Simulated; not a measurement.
Bk+, configuration [Rn] 5f9 6d1 (not the ground configuration). All-electron calculation, Dirac Kohn-Sham, SOGGA, spin-unpolarised, spherical densities, finite nucleus; open shells are shared between the two j in proportion to 2j + 1; Fermi nuclear charge, rms radius 5.82 fm (estimated from 0.836 A^(1/3) + 0.57 fm). Program: a radial shooting solver on a logarithmic mesh with Libxc functionals.

Normalised radial functions P(r) = r R(r) (large component), r in bohr:

```
   r/bohr * 6p1/2 (the largest magnitude, 0.81, reaches the edge; | marks zero)
0.0005185                             *
0.0008379                             *
 0.001343                             |*
 0.002171                             |*
 0.003481                             | *
 0.005625                             | *
 0.009018                             |   *
  0.01457                             |    *
  0.02336                             |     *
  0.03776                             |  *
  0.06053                         *   |
  0.09783                     *       |
   0.1568                             |   *
   0.2535                             |          *
   0.4063                 *           |
   0.6567                     *       |
    1.053                             |                          *
    1.701                             |                          *
    2.728                             |       *
    4.408                             |*
    7.067                             *
    11.42                             *
```

6p1/2: eigenvalue -38.566 eV, 4 radial nodes at r = 0.0477, 0.142, 0.328, 0.733 bohr, <r> = 1.49 bohr, 90 % of the charge inside 2.16 bohr.

The calculation behind this took 0.2 s (wall time) on one thread (processor not recorded).
